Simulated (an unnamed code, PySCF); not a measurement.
CI3, SMILES I[C+](I)I, charge +1. Atoms are numbered in the order given.

```xyz
4

C      0.0000     0.0000    -0.0124
I      1.7587    -1.0154    -0.0124
I      0.0000     2.0307    -0.0124
I     -1.7587    -1.0153    -0.0124
```
Charge +1, spin multiplicity 1.

Geometry: PBE0-D3(BJ)/def2-SVP. The def2 effective core potentials stand for the cores of I; spin–orbit coupling is left out.

Two levels are set side by side: PBE-D3(BJ)/def2-SVP (unnamed code) and PBE0-D3(BJ)/def2-SVP (unnamed code). Each level has its own optimised geometry; the coordinates shown are those of the second. Frequencies come from the Hessian of PySCF at each geometry. Differences are taken from unrounded values.

```
quantity                            PBE0-D3(BJ)
----------------------------------  -----------
mean bond length (Å)                      2.031
bond C1–I2 (Å)                            2.031
bond C1–I3 (Å)                            2.031
bond C1–I4 (Å)                            2.031
highest harmonic wavenumber (cm⁻¹)          775
mean harmonic wavenumber (cm⁻¹)             399
zero-point energy (kcal/mol)               3.42
```

What does PBE-D3(BJ) give, and how far is it from PBE0-D3(BJ)? (An estimate is asked for; the answer gives what the named calculation found.)


```
quantity                            PBE-D3(BJ)  PBE-D3(BJ) minus PBE0-D3(BJ)
----------------------------------  ----------  ----------------------------
mean bond length (Å)                     2.052                         0.021
bond C1–I2 (Å)                           2.052                         0.021
bond C1–I3 (Å)                           2.052                         0.021
bond C1–I4 (Å)                           2.052                         0.021
highest harmonic wavenumber (cm⁻¹)         731                           -44
mean harmonic wavenumber (cm⁻¹)            377                           -21
zero-point energy (kcal/mol)              3.24                         -0.18
```

Exact exchange shortens and stiffens bonds; PBE has none. Differences between two approximate levels are no errors against the true value.
